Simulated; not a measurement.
Results of a calculation; reference values are marked as such.
The thulium ion Tm13+, 56 electrons, occupied as [Kr] 4d10 4f8 5s1 5p1 (not the ground configuration). Code: a radial shooting solver on a logarithmic mesh with Libxc functionals. Model: scalar-relativistic Kohn-Sham, PBEsol, spin-polarised, spherical densities, finite nucleus; open shells are filled with parallel spins first (spin-orbit coupling, left out, can overturn this in heavy ions); Fermi nuclear charge, rms radius 5.2256 fm.

Radial electron density D(r) = 4 pi r^2 rho(r):

```
   r/bohr * D(r) (the largest magnitude, 125, reaches the edge; | marks zero)
 0.001088 |  *
 0.001429 |   *
 0.001875 |      *
 0.002442 |         *
 0.003205 |             *
 0.004207 |                  *
 0.005477 |                        *
  0.00719 |                               *
 0.009437 |                                     *
  0.01229 |                                        *
  0.01613 |                                       *
  0.02117 |                                     *
  0.02757 |                                   *
  0.03618 |                                        *
   0.0475 |                                                 *
  0.06185 |                                                      *
  0.08118 |                                                 *
   0.1066 |                                         *
   0.1387 |                                            *
   0.1821 |                                                *
   0.2371 |                                   *
   0.3113 |                      *
   0.4086 |                         *
    0.532 |                        *
   0.6983 |             *
   0.9166 |    *
    1.193 | *
    1.567 *
    2.056 *
    2.677 *
```

D(r) has 4 maxima, at r = 0.0137, 0.0618, 0.171, 0.461 bohr, and minima at 0.0263, 0.112, 0.332 bohr, inside which lie 1.92, 11.09, 29.66 electrons.

Cost: the run behind this took 0.3 s of wall time on one thread (processor not recorded).
